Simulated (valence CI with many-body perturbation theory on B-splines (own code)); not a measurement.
## Forbidden lines of Hs76+

Calculated by configuration interaction combined with many-body perturbation theory (CI+MBPT): four valence electrons over a frozen Dirac-Fock core [Ar] 3d10, radial functions for each j: 11 s, 11 p, 9 d, 7 f, 5 g, 2 h, 1 i, with the one-electron correlation potential Σ1, the two-electron term Σ2, the three-electron term Σ3, Breit, model QED; selected CI, second order for the rest (own B-spline code, finite nucleus).

The last digits are not significant, and no measured levels were compared; by estimate large intervals hold to a few tenths of a per cent, small ones and those within an open d or f shell to about a per cent.

Lines 1 to 15 of 15 in falling wavelength, among levels below 18158 × 10³ cm⁻¹, chosen from the decays that carry over 1 % of a level's rate. Wavelengths and rates use the calculated energies. Electric multipoles are in the length gauge, E1 and E2 with the static RPA response of the core. S is in atomic units (e²a₀⁴ for E2 and M2, e²a₀⁶ for E3), for M1 in squared Bohr magnetons. Weak lines are less certain than strong ones. Lines between different terms over intervals too small for the method are left out, as are lines whose strength nearly cancels.

Levels are named by their leading jj configuration (3d3/2^4 stands for four electrons in 3d with j = 3/2), which in mixed levels can hold well under half, so a name can repeat and another be missing. Letters in brackets count levels of one name in rising energy.

```tsv
λ vac (nm)	Upper	Lower	Type	A (s⁻¹)	S (a.u.)
1.698	(4s 4p1/2 4p3/2 4d5/2) J=4 [a]	(4s 4p1/2^2 4d5/2) J=3	M1	1.92e+09	3.13e+00
1.657	(4s 4p1/2 4p3/2 4d5/2) J=5	(4s 4p1/2^2 4d5/2) J=3	E2	4.92e+08	6.04e-03
1.647	(4s^2 4p3/2 4d5/2) J=4	(4s^2 4p1/2 4d5/2) J=3	M1	1.85e+09	2.76e+00
1.647	(4s^2 4p3/2 4d5/2) J=4	(4s^2 4p1/2 4d5/2) J=3	E2	2.19e+08	2.13e-03
1.641	(4s^2 4p3/2 4d5/2) J=4	(4s^2 4p1/2 4d5/2) J=2	E2	4.02e+08	3.85e-03
1.627	(4s^2 4p1/2 4p3/2) J=1	(4s^2 4p1/2^2) J=0	M1	2.43e+09	1.16e+00
1.613	(4s^2 4p1/2 4p3/2) J=2	(4s^2 4p1/2^2) J=0	E2	5.46e+08	2.66e-03
1.612	(4s^2 4p3/2^2) J=2	(4s^2 4p1/2 4p3/2) J=2	M1	1.80e+09	1.40e+00
1.612	(4s^2 4p3/2^2) J=2	(4s^2 4p1/2 4p3/2) J=2	E2	1.03e+09	5.01e-03
1.598	(4s^2 4p3/2^2) J=2	(4s^2 4p1/2 4p3/2) J=1	M1	1.82e+09	1.37e+00
1.582	(4s^2 4p3/2^2) J=0	(4s^2 4p1/2 4p3/2) J=2	E2	1.49e+09	1.32e-03
1.569	(4s^2 4p3/2^2) J=0	(4s^2 4p1/2 4p3/2) J=1	M1	3.91e+09	5.60e-01
1.000	(4s 4p1/2 4p3/2 4d3/2) J=4	(4s^2 4p1/2 4p3/2) J=2	E2	5.26e+09	4.23e-03
0.9925	(4s 4p1/2^2 4d3/2) J=2	(4s^2 4p1/2^2) J=0	E2	6.15e+09	2.65e-03
0.8237	(4s^2 4p1/2 4f5/2) J=2	(4s^2 4p1/2^2) J=0	E2	1.92e+10	3.25e-03
```

Timing: the run behind this took 6.1 min on one thread of Arm Neoverse N1. The host was shared with other jobs.
